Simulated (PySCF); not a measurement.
NMR parameters of Cu(AsMe3)(NH2)

Cu(AsMe3)(NH2), C3H11AsCuN, point group C1.

Geometry (Å), atoms numbered from 1 in this order:
```xyz
17

Cu   -0.013   -0.074   -2.073
As    0.010   -0.039    0.202
C     0.716    1.562    1.049
C    -1.713   -0.192    1.087
C     1.024   -1.415    1.132
H     0.669    1.482    2.144
H     0.132    2.432    0.717
H     1.760    1.706    0.735
H    -2.362    0.632    0.760
H    -2.185   -1.141    0.799
H    -1.597   -0.157    2.181
H     0.632   -2.403    0.852
H     2.078   -1.359    0.824
H     0.951   -1.285    2.222
N    -0.038   -0.214   -3.897
H     0.762    0.235   -4.347
H    -0.853    0.229   -4.326
```

GIAO calculations in PySCF 2.14 on the PBE0-D3(BJ)/def2-SVP structure: isolated species, non-relativistic, equivalent atoms averaged; basis pcSseg-1 (pcSseg-2 on Cu).

Q: Give the isotropic shieldings (ppm) with B3LYP, PBE, PBE0.

A: 
| atoms | environment | B3LYP | PBE | PBE0 |
| --- | --- | --- | --- | --- |
| As2 | arsenic bonded to 3 C, Cu | 1344 | 1336 | 1408 |
| Cu1 | Cu bonded to As, N | 987 | 838 | 1025 |
| N15 | nitrogen bonded to Cu, 2 H | 270.7 | 256.4 | 275.4 |
| C3/C4/C5 | carbon bonded to As, 3 H | 164.3 | 164.2 | 170.6 |
| H6/H7/H8/H9/H10/H11/H12/H13/H14 | hydrogen on a carbon bonded to As | 30.34 | 30.14 | 30.23 |
| H16/H17 | hydrogen on a nitrogen bonded to Cu | 32.45 | 31.72 | 32.42 |
| HOMO–LUMO gap (eV) | – | 4.57 | 3.02 | 4.99 |

Q: And the chemical shifts, against references computed in the same way?

A: 
```tsv
atoms	nucleus, reference	B3LYP	PBE	PBE0
As2	⁷⁵As, AsH3	520	535	503
N15	¹⁵N, NH3	-7.1	8.6	-9.8
C3/C4/C5	¹³C, TMS	14.9	15.9	13.8
H6/H7/H8/H9/H10/H11/H12/H13/H14	¹H, TMS	1.04	1.06	1.04
H16/H17	¹H, TMS	-1.07	-0.53	-1.16
```

Q: Which part of the shielding of As2 depends on the functional?

A: Diamagnetic: B3LYP 2878, PBE 2878, PBE0 2878 ppm; paramagnetic: B3LYP -1534, PBE -1542, PBE0 -1471 ppm. The diamagnetic part, set mainly by inner electrons, hardly moves; the paramagnetic part goes with low-lying magnetically allowed excitations and carries the spread.

Q: What couplings does PBE/pcJ-1 (pcSseg-1 on As, pcSseg-1 on Cu) (spin–dipole term only in couplings to heteroatoms) give?

A: ¹J(C3,H6) = 129.2, ¹J(N15,H16) = -52.2, ²J(H6,H7) = -11.2, ²J(H16,H17) = -7.8, ³J(C3,H9) = 3.4 Hz (averaged over equivalent pairs; isotopes ¹³C, ¹H, ¹⁵N).

Relativistic effects, spin–orbit coupling among them, are left out; they matter for As and for the light atoms bonded to it. Experimental scales use liquid or dissolved standards, which lie at an offset from isolated NH3 (liquid NH3: subtract about 20 ppm).

Timing: 4 timed runs behind this (inputs of 17 atoms) took 43 to 86 s of wall time each, on one thread of Arm Neoverse V2. Of these: B3LYP/pcSseg-1 Cu:pcSseg-2 NMR shielding, 43 s; PBE0/pcSseg-1 Cu:pcSseg-2 NMR shielding, 59 s; PBE/pcSseg-1 Cu:pcSseg-2 NMR shielding, 69 s. The times give a sense of scale, and aren't a controlled comparison. The hosts were shared, so the times are rough.
